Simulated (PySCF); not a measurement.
## Which determinant of PAt lies lowest?

Unrestricted PBE0; P def2-SVPD, At def2-SVPD with ECP60; scalar-relativistic core potentials (PySCF 2.14). Outer shells of the fragments: P 3s2 3p3; At 5d10 6s2 6p5.

Followed along the bond (rough minima from three points):

```tsv
2Ms+1	unpaired	⟨S²⟩ at the start	R at minimum (Å)	Te (eV)
3	π ↑↑	2.01	2.51	0.00
1	π ↑↓	1.01	2.50	0.31
1	none	0.00	2.47	1.30
5	σ ↑, π ↑↑↑	6.00	none in the scan	≤ 3.25
```

Solutions found at the starting distance of 2.490 Å, counted from the lowest of them; the search is not exhaustive and high or unbound solutions are not listed, so other states can lie among these:

```csv
2Ms+1,unpaired,term,E (eV),⟨S²⟩,⟨Lz²⟩,μ (D)
3,π ↑↑,³Σ⁻,0.00,2.01,0.00,0.31
1,π ↑↓,mixed,0.31,1.01,2.02,0.44
1,none,mixed,1.30,0.00,2.00,0.92
3,"σ ↑, π ↑",³Π,2.83,2.06,1.01,-0.61
1,"σ ↓, π ↑",mixed,3.07,1.02,1.02,-0.68
3,π ↑↑,mixed,3.59,2.01,2.01,3.88
3,"σ ↑, π ↑",³Π,3.92,2.01,1.01,1.84
5,"σ ↑, π ↑↑↑",⁵Π,4.17,6.00,1.00,1.66
1,"σ ↓, π ↑",mixed,4.24,1.02,1.01,1.98
5,"σ ↑↑, π ↑↑",⁵Σ⁻,4.35,6.01,0.00,-0.35
```

A term symbol is given only where ⟨S²⟩ and ⟨Lz²⟩ are close to those of a pure state; real π, δ and φ orbitals otherwise mix terms. A positive dipole means P(−)At(+).

These are scalar-relativistic numbers at best; spin–orbit coupling would shift them, the dissociation energy most. Counting both spins, an empty level lies below a filled one in some of these solutions, because spin and occupation are held.

The PySCF run behind this (2 atoms in its input) took 14 s (wall time) on one thread of Arm Neoverse V2. The host was shared, so the time is rough.
